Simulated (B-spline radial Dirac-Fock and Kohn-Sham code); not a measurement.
Calculated with a radial atomic solver, using Dirac-Hartree-Slater photoionisation with all multipoles and Dirac-Fock thresholds. Kinetic energies are from the vacuum level. Open shells are spread statistically over j, without multiplet splitting. Without correlation, outer binding energies are uncertain by a few eV, most for open f shells.

Question: A free atom or ion in its tabulated ground configuration is ionised with Ag Lα (2984.4 eV) photons and gives these photoelectron lines. Identify it and assign the lines.

| kinetic energy (eV) | relative cross section |
| --- | --- |
| 1755.5 | 63.4 |
| 1909.9 | 52.9 |
| 1933.2 | 100.0 |
| 2812.2 | 9.8 |
| 2861.7 | 6.0 |
| 2864.7 | 11.2 |
| 2947.0 | 0.95 |
| 2947.4 | 1.4 |

Answer: Zn²⁺, [Ar] 3d10. Binding energies are hν less the kinetic energy: 2s 1228.9 eV, 2p1/2 1074.5 eV, 2p3/2 1051.2 eV, 3s 172.2 eV, 3p1/2 122.7 eV, 3p3/2 119.7 eV, 3d3/2 37.35 eV, 3d5/2 37.02 eV.

Question: A free atom or ion in its tabulated ground configuration is ionised with 4620 eV photons and gives these photoelectron lines. Identify it and assign the lines.

```
kinetic energy (eV)  relative cross section
              172.0                    44.2
              761.9                    73.5
              947.1                   100.0
             3105.8                     4.1
             3276.3                     5.2
             3522.2                    12.4
             3794.0                    12.9
             3839.1                    17.5
             4198.5                     5.7
             4209.9                     7.1
             4270.7                     1.2
             4339.5                     1.4
             4397.6                     3.0
             4501.4                     2.5
             4510.1                     3.3
             4584.6                    0.25
             4594.5                    0.49
             4614.7                   0.024
```

Answer: Np, [Rn] 5f4 6d1 7s2. Binding energies are hν less the kinetic energy: 3p3/2 4448.0 eV, 3d3/2 3858.1 eV, 3d5/2 3672.9 eV, 4s 1514.2 eV, 4p1/2 1343.7 eV, 4p3/2 1097.8 eV, 4d3/2 826.0 eV, 4d5/2 780.9 eV, 4f5/2 421.5 eV, 4f7/2 410.1 eV, 5s 349.3 eV, 5p1/2 280.5 eV, 5p3/2 222.4 eV, 5d3/2 118.6 eV, 5d5/2 109.9 eV, 6p1/2 35.42 eV, 6p3/2 25.53 eV, 7s 5.33 eV.

Question: A free atom or ion in its tabulated ground configuration is ionised with 6360 eV photons and gives these photoelectron lines. Identify it and assign the lines.

| kinetic energy (eV) | relative cross section |
| --- | --- |
| 5490.7 | 100.0 |
| 6310.6 | 5.3 |
| 6340.1 | 0.15 |
| 6340.2 | 0.29 |

Answer: Ne, [He] 2s2 2p6. Binding energies are hν less the kinetic energy: 1s 869.3 eV, 2s 49.44 eV, 2p1/2 19.88 eV, 2p3/2 19.79 eV.

Question: A free atom or ion in its tabulated ground configuration is ionised with 800 eV photons and gives these photoelectron lines. Identify it and assign the lines.

| kinetic energy (eV) | relative cross section |
| --- | --- |
| 57.31 | 4.9 |
| 169.5 | 21.6 |
| 375.1 | 27.8 |
| 396.0 | 44.1 |
| 644.6 | 2.1 |
| 663.6 | 77.3 |
| 668.0 | 100.0 |
| 688.6 | 1.7 |
| 708.6 | 5.1 |
| 770.6 | 3.9 |
| 772.8 | 5.8 |
| 781.6 | 0.29 |

Answer: Tl⁺, [Xe] 4f14 5d10 6s2. Binding energies are hν less the kinetic energy: 4p1/2 742.7 eV, 4p3/2 630.5 eV, 4d3/2 424.9 eV, 4d5/2 404.0 eV, 5s 155.4 eV, 4f5/2 136.4 eV, 4f7/2 132.0 eV, 5p1/2 111.4 eV, 5p3/2 91.41 eV, 5d3/2 29.39 eV, 5d5/2 27.24 eV, 6s 18.37 eV.

Question: A free atom or ion in its tabulated ground configuration is ionised with 2450 eV photons and gives these photoelectron lines. Identify it and assign the lines.

```
kinetic energy (eV)  relative cross section
              226.9                    15.0
              441.9                    21.5
              635.1                    48.6
              998.1                    70.5
             1039.4                   100.0
             1992.7                     4.7
             2079.4                     5.6
             2122.5                    11.5
             2265.6                    10.3
             2273.4                    14.5
             2389.9                    0.79
             2415.7                    0.76
             2421.0                     1.4
             2443.7                     1.8
             2445.0                   0.056
             2445.0                     2.2
```

Answer: Er, [Xe] 4f12 6s2. Binding energies are hν less the kinetic energy: 3s 2223.1 eV, 3p1/2 2008.1 eV, 3p3/2 1814.9 eV, 3d3/2 1451.9 eV, 3d5/2 1410.6 eV, 4s 457.3 eV, 4p1/2 370.6 eV, 4p3/2 327.5 eV, 4d3/2 184.4 eV, 4d5/2 176.6 eV, 5s 60.11 eV, 5p1/2 34.25 eV, 5p3/2 28.95 eV, 4f5/2 6.28 eV, 6s 5.03 eV, 4f7/2 5.02 eV.

Run times: 3 of the runs behind this needed 4.2 to 11 s of wall time each, on one thread of Arm Neoverse N1 or Arm Neoverse V1. The hosts were shared with other jobs.
